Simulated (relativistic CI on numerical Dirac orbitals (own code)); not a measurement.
## W IV: computed level list

Calculated at this level of theory: Dirac-Coulomb-Breit CI, orbitals from a KLI potential per configuration, model QED (radiative potential, 1s self-energy scaled to tabulated hydrogen-like ionisation energies), valence Slater integrals scaled by 0.85, P86 correlation energy added to each configuration (own radial code, finite nucleus).

Configurations in the expansion (outside the closed core [Kr] 4d10 4f14 5s2): 5p6.5d3, 5p6.5d2.6s, 5p6.5d.6s2, 5p6.5d2.6p, 5p6.5d2.5f, 5p6.5d.6s.6p, 5p6.5d2.5g, 5p6.5d2.6d, 5p6.5d2.7s, 5p6.5d.5f2, 5p6.5d2.7p, 5p6.5d.6p2, 5p5.5d4, 5p6.5d2.7d, 5p6.5d.6s.7s, 5p6.5d2.6f. Levels of other configurations are missing.

The lowest computed level is 5p6.5d3 4F_3/2, with 90 % of that term; Hund's rules for 5p6.5d3 give 4F with J = 3/2, in agreement.

```
No.  Configuration  Term     J  E (cm⁻¹)    %  Landé g  Lifetime (s)
  1        5p6.5d3    4F   3/2       0.0   90    0.445              
  2        5p6.5d3    4F   5/2    2986.3   97    1.034      9.45e-01
  3        5p6.5d3    4F   7/2    5901.0   94    1.219      1.02e+00
  4        5p6.5d3    4F   9/2    8408.9   80    1.284      2.71e+00
  5        5p6.5d3    4P   3/2   10397.8   43    1.398      3.61e-01
  6        5p6.5d3    4P   1/2   11760.3   62    1.910      1.98e+00
  7        5p6.5d3    2G   7/2   14854.4   91    0.914      1.67e-01
  8        5p6.5d3    2H   9/2   15748.7   51    1.041      2.03e-01
  9        5p6.5d3    4P   5/2   16539.2   91    1.562      3.80e-01
 10        5p6.5d3    2P   1/2   17726.2   58    1.426      2.26e-01
 11        5p6.5d3    4P   3/2   17837.7   46    1.260      8.01e-02
 12        5p6.5d3    2H  11/2   21660.3  100    1.091      4.99e-01
 13        5p6.5d3    2D   5/2   22108.0   85    1.218      1.15e-01
 14        5p6.5d3    2G   9/2   22971.1   49    1.028      1.09e-01
 15        5p6.5d3    2P   3/2   23965.9   48    1.160      8.36e-02
 16        5p6.5d3    2F   5/2   28104.1   84    0.887      2.11e-01
 17        5p6.5d3    2F   7/2   28301.7   92    1.137      1.92e-01
 18     5d2(3F).6s    4F   3/2   36758.4   95    0.419      1.91e-02
 19     5d2(3F).6s    4F   5/2   38930.2   92    1.030      1.66e-02
 20     5d2(3F).6s    4F   7/2   42510.3   97    1.235      1.42e-02
 21        5p6.5d3    2D   5/2   42768.5   89    1.183              
 22        5p6.5d3    2D   3/2   43205.0   98    0.802              
 23     5d2(3F).6s    4F   9/2   46391.9   96    1.326              
 24     5d2(3P).6s    4P   1/2   49583.1   96    2.634              
 25     5d2(3F).6s    2F   5/2   50074.8   33    1.169              
 26     5d2(3P).6s    4P   3/2   51406.6   91    1.653              
 27     5d2(3F).6s    2F   5/2   52947.5   46    1.206              
 28     5d2(1D).6s    2D   3/2   55674.6   76    0.904              
 29     5d2(3F).6s    2F   7/2   56631.7   67    1.072              
 30     5d2(1D).6s    2D   5/2   59586.0   59    1.284              
 31     5d2(1G).6s    2G   9/2   60648.2   95    1.119              
 32     5d2(1G).6s    2G   7/2   61856.4   71    0.962              
 33     5d2(3P).6s    2P   1/2   63877.5   89    0.737              
 34     5d2(3P).6s    2P   3/2   68329.6   85    1.291              
 35     5d2(1S).6s    2S   1/2   81220.2   93    1.967              
 36     5d2(3F).6p   4G°   5/2   88066.3   65    0.689      1.17e-09
 37     5d2(3F).6p   4F°   3/2   92526.6   53    0.638      4.73e-10
 38     5p6.5d.6s2    2D   3/2   93957.1   94    0.799              
 39     5d2(3F).6p   4G°   7/2   94963.1   80    1.016      9.32e-10
 40     5d2(3F).6p   4F°   5/2   96608.4   39    1.076      5.49e-10
 41     5d2(3F).6p   4F°   5/2  100513.5   38    0.934      5.43e-10
 42     5d2(3F).6p   4G°   9/2  100919.7   60    1.181      7.02e-10
 43     5p6.5d.6s2    2D   5/2  100943.3   95    1.200              
 44     5d2(3P).6p   4D°   1/2  100995.7   68    0.473      3.16e-10
 45     5d2(3F).6p   2D°   3/2  101706.5   55    0.769      4.94e-10
```

Energies count from the lowest computed level; ° marks odd parity; lifetimes are radiative, by E1, M1, E2 decay to levels of this space only; some are left blank where a channel outside the calculation adds to the decay or the decay crosses a small, uncertain gap. Percentages are summed over parent terms; the parents shown are those of the largest component, closed shells are left out there.

The mean weight of the leading LS term, summed over parents, in these 45 levels is 75 %, and that of the leading jj configuration (from the same eigenvectors) 73 %.

Correlation outside the listed configurations is missing or only estimated. Rates and lifetimes follow the computed energies, as ν³ (E1, M1) or ν⁵ (E2), and can be off by large factors. Over the whole run, shown here or not, 43 excited levels up to 116110 cm⁻¹ could be paired with measured ones (the extract of the measured tables used here holds 67 up to that energy). Computed and measured energies differ by 2896 cm⁻¹ on average and 24686 at most. Of these pairs 14 are doubtful; for the other 29 the mean difference is 2464 cm⁻¹ and the largest 6785. Even a pair in which no doubt was found can be wrongly paired or wrongly tabulated, most likely where its miss stands apart from the others of its configuration. Levels without a partner can miss by more.

The 5 pairs that miss most, in cm⁻¹ above the ground level. Purity is the weight of the leading LS term in the computed level. A pair is called doubtful where the pairing or the tabulated value may be wrong.

| Level | Measured | Computed | Miss | Purity (%) | Paired by | Pairing |
| --- | --- | --- | --- | --- | --- | --- |
| 5p6.5d3 2D_3/2 | 18519 | 43205 | +24686 | 98 | term and order | doubtful: the name repeats in the configuration |
| 5p6.5d2.6s 2P_1/2 | 59628 | 63877 | +4249 | 89 | term | no doubt found |
| 5p6.5d.6s2 2D_3/2 | 87172 | 93957 | +6785 | 94 | term | no doubt found |
| 5p6.5d.6s2 2D_5/2 | 94725 | 100943 | +6218 | 95 | term | no doubt found |
| 5p6.5d2.6p 2G°_7/2 | 108872 | 113464 | +4592 | 56 | term and parent | doubtful: the computed level holds only 56 % of that term |

Measured levels: as listed in J. Phys. B 45, 035001 (2012).

LS names give the leading component of a level, which can be under half, so a name can repeat, a term be missing and a line seem to break the LS rules.

Run time: the calculation behind this took 2.2 s of wall time on one thread (processor not recorded).
